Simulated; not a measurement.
Reactions of `C=C=CCCl`.

Gas-phase electronic energies from the program, PBE0-D4/def2-TZVP geometries. CBS: MP2 limit from def2 TZ/QZ plus the TZ coupled-cluster correction, frozen cores. This one scheme is used for every species, atoms too. Functionals use def2-TZVPP. B3LYP here is the variant with VWN-RPA as its local correlation; programs differ in this. Open shells (•) are unrestricted, without spin–orbit coupling. Spin–orbit coupling would lower the free atoms: a little for C, Cl. Elements past krypton have def2 core potentials. Bonds to Te are less sure, by a few kJ/mol each and by 10 to 20 or more in all where they break to atoms, as the def2 sets lack core-valence functions. Each species was taken in one conformer, which may not be the lowest. Close contacts that the SMILES don't draw, and that count in the energies: Cl···B 2.17 Å in `C[SiH2]BCCl`.

```tsv
reaction	B3LYP-D4 (kJ/mol)	ωB97M-V (kJ/mol)	B2PLYP (kJ/mol)	CCSD(T)/CBS(def2) (kJ/mol)
`C=C=CCCl` + `C[SiH3]` → `C=C=C[SiH2]C` + `CCl`	-46	-47	-44	-46
`C=C=CCCl` → 4 C• + Cl• + 5 H•	4100	4106	4058	4082
`C=C=CCCl` → `CC=C=CCl`	2	4	2	4
`C=C=CCCl` → `CC1(Cl)C=C1`	75	59	69	60
`C=C=CCCl` + `[SiH3][TeH]` → `[SiH3][Te]CCl` + `C=C=C`	18	20	20	14
`C=C=CCCl` + H₂O → `C=C=CCO` + HCl	21	20	21	27
`C=C=CCCl` + H₂ → `C=C=CC` + HCl	-80	-82	-84	-82
`C=C=CCCl` → `C=C=CCl` + `[CH2]` (triplet)	441	452	440	451
`C=C=CCCl` + NH₃ → `C=C=CN` + `CCl`	28	32	30	37
`C=C=CCCl` + `B[SiH2]C` → `C[SiH2]BCCl` + `C=C=C`	-48	-54	-45	-50
```

Largest T1 diagnostic: 0.012, for `C=C=CN`.

Wall-clock times of runs on species here (2 to 13 atoms): PBE0-D4/def2-TZVPP single point (20 runs), 0.05 to 4 s each; B97M-V/def2-TZVPP single point (16 runs), 0.15 to 10 s each; PBE0-D4/def2-TZVP relaxation (20 runs), 0.15 s to 1.7 min each; PBE0-D4/def2-TZVP vibrational analysis (16 runs), 0.15 s to 2.4 min each. They ran on 2 to 4 threads of various AMD EPYC, Arm Neoverse and Intel Xeon processors (where recorded). Some hosts were shared, and the program was a development build.
